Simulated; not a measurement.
```yaml
crystal:
  periodic: [false, false, false]
  atoms:
    - {symbol: N, position_ang: [-0.193439, 1.471756, 1.017866]}
    - {symbol: Si, position_ang: [-0.162089, -0.177271, 0.192695]}
    - {symbol: O, position_ang: [-0.539053, -1.160535, 1.324723]}
    - {symbol: C, position_ang: [0.580994, -0.454925, -1.398121]}
    - {symbol: O, position_ang: [-0.951332, -0.214771, -1.255233]}
    - {symbol: H, position_ang: [-0.135466, 1.314689, 1.895636]}
    - {symbol: H, position_ang: [-0.155858, 2.222520, 0.710814]}
    - {symbol: H, position_ang: [-0.507066, -2.125117, 1.183356]}
    - {symbol: H, position_ang: [0.703254, -1.594693, -1.676428]}
    - {symbol: H, position_ang: [1.061133, 0.325734, -1.906378]}
basis:
  gaussian: {orbitals: def2-SVP, fitting: {mean_field: cc-pVTZ-jkfit}}
hamiltonian: {xc: {name: B97M-V}, pseudopotentials: {relativity: scalar}}
relax: {f_tol: 0.0001, max_steps: 3}
output: {forces: true}
```

```sh
$ dft run in.yaml --threads 4 --pin off --events-out ev --progress --plain --max-ram 10444MiB
```

It prints (some lines left out):

```
Functional definition: B97M-V
587 factors; integrals over basis functions are off by at most 1.4e-1 eV
mean field evaluation 1: about -14572.1826 eV, gradient 8.5e1 eV
mean field evaluation 2: about -14552.6428 eV, gradient 1.2e2 eV
mean field evaluation 4: about -14585.8276 eV, gradient 1.0e1 eV
mean field evaluation 8: about -14586.0366 eV, gradient 1.8e-1 eV
mean field evaluation 16: about -14586.0367 eV, gradient 2.9e-5 eV
mean field -14586.03672736 eV, -536.0269629598 hartree, gradient 2.9e-5 eV, S^2 0.000000; 0 other end points of the search recorded, 0 dependent functions left out
reference -14586.03677401 eV, -536.0269646742 hartree; 24, 24 occupied and 75, 75 virtual orbitals, 587 factors
relax step   1: F+E_penalty+E_count = -14586.03672736 eV  Δ(F+E_penalty+E_count) = +0.000e0 eV  max|allowed force component| = 1.923e1 eV/Å  Δτ_max = 0.0000 Å  (27 SCF iters, accepted)
587 factors; integrals over basis functions are off by at most 1.4e-1 eV
mean field -14588.48319123 eV, -536.1168688488 hartree, gradient 2.6e-5 eV, S^2 0.000000; 0 other end points of the search recorded, 0 dependent functions left out
reference -14588.48323851 eV, -536.1168705863 hartree; 24, 24 occupied and 75, 75 virtual orbitals, 587 factors
relax step   2: F+E_penalty+E_count = -14588.48319123 eV  Δ(F+E_penalty+E_count) = -2.446e0 eV  max|allowed force component| = 3.587e0 eV/Å  Δτ_max = 0.1261 Å  (28 SCF iters, accepted)
587 factors; integrals over basis functions are off by at most 1.3e-1 eV
mean field -14588.63410247 eV, -536.1224147346 hartree, gradient 7.6e-6 eV, S^2 0.000000; 0 other end points of the search recorded, 0 dependent functions left out
reference -14588.63414992 eV, -536.1224164782 hartree; 24, 24 occupied and 75, 75 virtual orbitals, 587 factors
relax step   3: F+E_penalty+E_count = -14588.63410247 eV  Δ(F+E_penalty+E_count) = -1.509e-1 eV  max|allowed force component| = 1.777e0 eV/Å  Δτ_max = 0.2000 Å  (36 SCF iters, accepted)
Error: geometry relaxation did not converge after 3 steps: max|allowed force component| = 1.78e0 eV/Å (threshold 1.0e-4). Raise `relax.max_steps` over both its present limit and 3, loosen `relax.f_tol`, or start from a geometry closer to equilibrium. Where this run's directory can be resumed (`checkpoint.write`), a resume goes on for up to `relax.max_steps` more
```

**Question.** What is wrong with this run?

**Answer.** The relaxation is allowed too few steps for its threshold. No converged result was reached.

The run that failed lasted 9 s of wall time on 4 threads of Intel Xeon Platinum 8375C. The host was shared with other jobs. The program was a development build.
